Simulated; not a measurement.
Reactions of C3H8BCl (`CB(C)CCl`).

Program: an electronic-structure code. Geometries: PBE0-D4/def2-TZVP. ΔE: electronic, gas phase. CBS: MP2 limit from def2 TZ/QZ plus the TZ coupled-cluster correction, frozen cores. This one scheme is used for every species. Functionals use def2-TZVPP. def2 core potentials past Kr. For Te outer-core shells are correlated without core-valence functions, which leaves a few kJ/mol of doubt a bond. Each species was taken in one conformer, which may not be the lowest. Close contacts that the SMILES don't draw, and that count in the energies: S···B 2.35 Å in `CB(C)CS`; Cl···B 2.09 Å in `BC(C)(C)Cl`; Cl···B 2.32 Å in `CB([SiH3])CCl`.

```json
{"reaction": "`CB(C)CCl` + `C=S` → `CB(C=S)CCl` + CH₄", "PBE0-D4 (kcal/mol)": "-6.6", "HF/CBS(def2) (kcal/mol)": "-3.5"}
{"reaction": "`CB(C)CCl` + H₂S → `CB(C)CS` + HCl", "PBE0-D4 (kcal/mol)": "-5.8", "HF/CBS(def2) (kcal/mol)": "0.1"}
{"reaction": "`CB(C)CCl` → `BC(C)(C)Cl`", "PBE0-D4 (kcal/mol)": "16.8", "HF/CBS(def2) (kcal/mol)": "20.9"}
{"reaction": "`CB(C)CCl` + `[SiH3][TeH]` → `[SiH3][Te]CCl` + `CBC`", "PBE0-D4 (kcal/mol)": "14.4", "HF/CBS(def2) (kcal/mol)": "14.4"}
{"reaction": "`CB(C)CCl` + BH₃ → `BB(C)CCl` + CH₄", "PBE0-D4 (kcal/mol)": "-0.7", "HF/CBS(def2) (kcal/mol)": "2.6"}
{"reaction": "`CB(C)CCl` + SiH₄ → `CB([SiH3])CCl` + CH₄", "PBE0-D4 (kcal/mol)": "2.8", "HF/CBS(def2) (kcal/mol)": "9.2"}
{"reaction": "`CB(C)CCl` + `[AlH3]` → `C[B](C)[AlH2]` + `CCl`", "PBE0-D4 (kcal/mol)": "9.5", "HF/CBS(def2) (kcal/mol)": "10.6"}
{"reaction": "`CB(C)CCl` + NH₃ → `CB(N)CCl` + CH₄", "PBE0-D4 (kcal/mol)": "-31.5", "HF/CBS(def2) (kcal/mol)": "-32.9"}
```

(1) Give the CCSD(T)/CBS values in the same order. (Best estimate.)

Largest T1 diagnostic: 0.016, for `C=S`.

Results:

(1) Computed: -5.5, -5.2, 16.6, 12.9, 1.4, 4.2, 11.0, -31.2 kcal/mol.

Wall times of runs on species here (2 to 14 atoms): PBE0-D4/def2-TZVPP single point (20 runs), 0.2 to 7 s each; PBE0-D4/def2-TZVP vibrational analysis (15 runs), 1.5 s to 4.4 min each; PBE0-D4/def2-TZVP relaxation (20 runs), 0.6 s to 3.1 min each; CCSD(T)/def2-TZVPP single point (20 runs), 0.25 s to 9.5 min each. They ran on 2 to 4 threads of various AMD EPYC, Arm Neoverse and Intel Xeon processors (where recorded). Some hosts were shared, and the program was a development build.
